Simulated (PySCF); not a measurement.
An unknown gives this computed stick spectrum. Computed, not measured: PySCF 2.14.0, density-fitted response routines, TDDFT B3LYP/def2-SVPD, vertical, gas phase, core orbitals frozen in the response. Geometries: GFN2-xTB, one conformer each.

```
state  E (eV)       f   main configurations (H = HOMO, L = LUMO)
   S1    5.66   0.030                 H-1→L (85%), H-1→L+1 (11%)
   S2    5.80   0.043                     H→L (56%), H→L+1 (31%)
   S3    5.98   0.027    H-1→L+1 (40%), H-1→L+2 (27%), H→L (10%)
   S4    6.12   0.057      H→L+1 (45%), H-1→L+2 (17%), H→L (14%)
   S5    6.16   0.011  H-1→L+1 (35%), H→L+2 (26%), H-1→L+2 (23%)
   S6    6.26   0.051      H→L+2 (44%), H→L+1 (13%), H→L+3 (10%)
   S7    6.46  0.0008                   H→L+3 (73%), H-2→L (12%)
   S8    6.58  0.0027                 H-1→L+3 (46%), H→L+4 (37%)
```

Triplets computed (Tamm–Dancoff): 4.06, 5.01, 5.40 eV.

Question: Which candidate is it?
A. `C/C=C1C=C/1OC`
B. `CC=C=CC(C)=O`
C. `S[SiH2]c1ccoc1`
D. `C1[C@H](C=C)C=CO1`

Answer: C. Its S1, at 5.66 eV, is the highest among the candidates; the nearest of the others has S1 at 5.08 eV. S1 is HOMO-1→LUMO (85%), HOMO-1→LUMO+1 (11%). Löwdin shares by element: HOMO carbon 82% (atoms not listed hold the other 18%); LUMO carbon 41% or more, oxygen 15%, silicon 10% (atoms not listed hold the other 34%). At the same level the other candidates give, for their lowest levels:
- `C=C[C@@H]1C=COC1`: 5.08 eV (f 0.043); 5.76 eV (f 0.020); 6.21 eV (f 0.054); 6.49 eV (f 0.008); 6.51 eV (f 0.048); T1 3.98 eV; HOMO -6.11, LUMO -0.27 eV
- `C/C=C1C=C/1OC`: 4.59 eV (f 0.027); 4.70 eV (f 0.002); 5.24 eV (f 0.002); 5.63 eV (f 0.001); 5.69 eV (f 0.000); T1 3.49 eV; HOMO -5.22, LUMO 0.11 eV
- `CC=C=CC(C)=O`: 3.75 eV (f 0.000); 4.98 eV (f 0.000); 5.76 eV (f 0.065); 6.25 eV (f 0.317); 6.26 eV (f 0.019); T1 3.31 eV; HOMO -6.91, LUMO -1.68 eV

Conformer computed: `[SH:1][SiH2:2][c:3]1[cH:4][cH:5][o:6][cH:7]1`: S1–Si2–C3–C4 57°, H–S1–Si2–C3 49°.

Run times: 4 timed runs behind this (TDDFT B3LYP/def2-SVPD; inputs of 13 to 15 atoms) took 29 to 59 s of wall time each, on one thread of Arm Neoverse N1 (where recorded). Some hosts were shared, so the times are rough.
